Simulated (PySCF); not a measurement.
CuI, charge +1, doublet, geometry from GFN2-xTB (such geometries of metal compounds can be far from the true shape) (the multiplicity is a formal guess) (core potentials on I), atoms displaced at random by about 0.03 Å a coordinate.

The PySCF input:
```python
from pyscf import gto, scf, dft

mol = gto.M(
    atom='''
Cu   -0.005745   -0.039077   -1.549535
I     0.023985   -0.011112    0.866584
''',
    basis='def2-svp',
    ecp={'I': 'def2-svp'},
    charge=1,
    spin=1,
    verbose=3,
)

mf = dft.UKS(mol)
mf.xc = 'tpss'
mf.kernel()
g = mf.nuc_grad_method()
grad = g.kernel()
```

Q: Predict the total energy from TPSS/def2-SVP, gradient in PySCF.

A: -1937.616574 Ha

Q: Estimate the Mulliken (on the basis functions themselves) charges in atom order that TPSS/def2-SVP, gradient returns for this input.

A: Cu1 0.63, I2 0.37

These values belong to the state on which the SCF converged, which isn't shown to be the lowest.

Q: Roughly what does it cost on one core?

A: around 22 core-seconds (rough).
